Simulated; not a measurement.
`C[Si]1(O)[BH][AlH]1` + H₂ → `C[SiH]1[BH][AlH]1` + H₂O at 500 K and 1 bar (hydrogenolysis of the Si–O bond).

Program: an electronic-structure code. Geometries: PBE0-D4/def2-TZVP. ΔE: electronic, gas phase. CCSD(T)/CBS adds triple-zeta CCSD(T) − MP2 to the extrapolated MP2 energy (def2 sets, frozen cores). This one scheme is used for every species. Each species was taken in one conformer, which may not be the lowest.

| species | CCSD(T)/CBS energy (Eh) | H − E (kJ/mol) | S (J/(mol·K)) |
| --- | --- | --- | --- |
| `C[Si]1(O)[BH][AlH]1` | -672.70949 | 239.4 | 448.3 |
| H₂ | -1.17544 | 41.0 | 145.5 |
| `C[SiH]1[BH][AlH]1` | -597.47411 | 214.0 | 403.4 |
| H₂O | -76.37941 | 73.2 | 206.3 |

H − E and S are ideal-gas, rigid-rotor, harmonic terms from PBE0-D4/def2-TZVP, for one conformer and one mirror image of each species. For small species the MP2-based limit differs from directly extrapolated CCSD(T) by up to some mEh (0.8 for H₂); such offsets cancel only in part. 1 Eh = 2625.50 kJ/mol, R = 8.31446 J/(mol·K).

Task: By hand: ΔE, ΔH, ΔS and ΔG.

Result: ΔE = (-597.47411) + (-76.37941) − (-672.70949) − (-1.17544) = 0.03141 Eh = 82.5 kJ/mol. Δ(H − E) = 214.0 + 73.2 − 239.4 − 41.0 = 6.8, so ΔH = 89.3 kJ/mol. ΔS = 403.4 + 206.3 − 448.3 − 145.5 = 15.9 J/(mol·K). ΔG = 89.3 − 500 × (15.9)/1000 = 81.3 kJ/mol.

Task: By hand: the equilibrium constant, and the temperature at which ΔG would vanish if ΔH and ΔS stayed fixed.

Result: log₁₀ K = −ΔG/(RT ln 10) = -8.5. ΔG = 0 at ΔH/ΔS = 5616 K, far beyond where these terms or the molecules hold.

ΔH outweighs TΔS. A doubt of 5 kJ/mol in ΔE shifts log₁₀ K by 0.5 here. Other conformers and mirror images would add mixing entropy, several J/(mol·K) or more a flexible species. Modes under 60 cm⁻¹, often nearly free rotors, make the harmonic entropy too high. These are equilibria of isolated gas molecules and say nothing of rates. Largest T1 diagnostic: 0.014 (customary marks: 0.02 for closed shells, 0.045 for open ones).

Wall times of runs on species here (2 to 11 atoms): PBE0-D4/def2-TZVP relaxation (4 runs), 0.15 to 48 s each; PBE0-D4/def2-TZVP vibrational analysis (4 runs), 0.15 s to 3.8 min each. They ran on 2 to 4 threads of Arm Neoverse V1 or Arm Neoverse V2 (where recorded). Some hosts were shared, so the times are rough. The program was a development build.
